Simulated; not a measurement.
A set of 12 reactions (group exchange), with CCSD(T)/CBS values in kJ/mol:

```json
{"reaction": "`[OH][Al]([SiH3])[SnH3]` + `C=COC` → `C[O][Al]([OH])[SiH3]` + `C=[CH][SnH3]`", "ΔE": "-115.5"}
{"reaction": "`C[Se]BCl` + `[CH3][SnH3]` → `ClB[CH2][SnH3]` + `C[SeH]`", "ΔE": "47.8"}
{"reaction": "`C[NH][Zr]([Cl])([Cl])[O]C` + CH₄ → `C[O][Zr]([CH3])([Cl])[Cl]` + CH₃NH₂", "ΔE": "119.7"}
{"reaction": "`[OH][Hf]([F])([SH])[Cl]` + `C=C(F)S` → `[OH][Hf]([F])([F])[SH]` + `C=C(S)Cl`", "ΔE": "-33.9"}
{"reaction": "`OB(O)[Te][SiH3]` + `CCl` → `[SiH3][Te]CCl` + `OBO`", "ΔE": "83.2"}
{"reaction": "`C=C([SeH])CO` + `FC[SiH3]` → `FC([SiH3])[SeH]` + `C=CCO`", "ΔE": "-5.2"}
{"reaction": "`BC[SiH2]Cl` + `[SiH3][O][AlH][SiH3]` → `[BH2][Al]([SiH3])[O][SiH3]` + `C[SiH2]Cl`", "ΔE": "45.0"}
{"reaction": "`F[SiH]1C[Se]1` + SiH₄ → `[SiH3][SiH]1C[Se]1` + H–F", "ΔE": "118.7"}
{"reaction": "`C[S][Sn][F]` + `CCO[SiH3]` → `[F][Sn][O][SiH3]` + `CCSC`", "ΔE": "-38.4"}
{"reaction": "`NC[SiH2]O` + `[CH3][GaH2]` → `O[SiH2][CH2][GaH2]` + CH₃NH₂", "ΔE": "-46.1"}
{"reaction": "`O=C=C=C[SiH3]` + `C[SiH](Cl)Cl` → `C[Si]([SiH3])(Cl)Cl` + `C=C=C=O`", "ΔE": "0.3"}
{"reaction": "`O[Si@@H](Cl)N[Si@@H](O)Cl` + `C=O` → `O=C[SiH](O)Cl` + `N[SiH](O)Cl`", "ΔE": "93.8"}
```

Program: an electronic-structure code. Geometries: PBE0-D4/def2-TZVP. ΔE: electronic, gas phase. CCSD(T)/CBS adds triple-zeta CCSD(T) − MP2 to the extrapolated MP2 energy (def2 sets, frozen cores). This one scheme is used for every species. Functionals use def2-TZVPP. def2 core potentials past Kr. For Ga, Hf, Se, Sn, Te, Zr outer-core shells are correlated without core-valence functions, which leaves a few kJ/mol of doubt a bond. Scalar relativity is left out up to krypton. One conformer a species, not always the lowest. Close contacts that the SMILES don't draw, and that count in the energies: Ga···O 2.24 Å in `O[SiH2][CH2][GaH2]`.

Problem. Give the mean, mean absolute and largest difference (level minus CCSD(T)/CBS, kJ/mol) for: PBE-D4, r2SCAN-D4, ωB97X-V, ωB97M-V, B2PLYP, PBE, r2SCAN, HF/def2-TZVPP, SCS-MP2/def2-TZVPP, CCSD/def2-TZVPP, CCSD(T)/def2-TZVPP, HF/def2-QZVPP, MP2/def2-QZVPP, CCSD/CBS(def2). (Best estimate.)

Solution. The program gave:
```csv
level,mean,mean absolute,largest
PBE-D4,1.7,9.0,31.2
r2SCAN-D4,4.1,5.4,16.0
ωB97X-V,2.0,3.3,8.2
ωB97M-V,2.7,3.9,11.5
B2PLYP,3.2,3.8,13.8
PBE,2.0,9.5,32.0
r2SCAN,4.2,5.6,16.2
HF/def2-TZVPP,6.1,9.6,34.4
SCS-MP2/def2-TZVPP,1.7,4.7,11.8
CCSD/def2-TZVPP,1.5,2.7,6.9
CCSD(T)/def2-TZVPP,1.4,1.9,3.7
HF/def2-QZVPP,5.8,9.8,36.6
MP2/def2-QZVPP,1.1,4.8,-8.1
CCSD/CBS(def2),0.1,1.7,4.6
```

The largest T1 diagnostic in the set is 0.018, for `C=C=C=O` (customary mark 0.02).

CCSD(T)/CBS is a level of theory with its own doubt, and the functionals carry their triple-zeta basis error, so these figures describe this set and don't rank the functionals.

Wall times of runs on species here (2 to 14 atoms): PBE-D4/def2-TZVPP single point (47 runs), 0.2 to 12 s each on 2 to 4 threads, plus one NVIDIA H100 GPU for 2 of the runs; wB97X-V/def2-TZVPP single point (47 runs), 0.4 to 22 s each on 2 to 4 threads, plus one NVIDIA H100 GPU for 2 of the runs; MP2/def2-QZVPP single point (40 runs), 4.2 to 45 s each on 2 to 4 threads, plus one NVIDIA H100 GPU for 4 of the runs; PBE0-D4/def2-TZVP vibrational analysis (38 runs), 1.2 s to 4.2 min each on 2 to 4 threads, plus one NVIDIA H100 GPU for 3 of the runs. They ran on various AMD EPYC, Arm Neoverse and Intel Xeon processors (where recorded). Some hosts and some GPUs were shared, so the times are rough. The program was a development build.
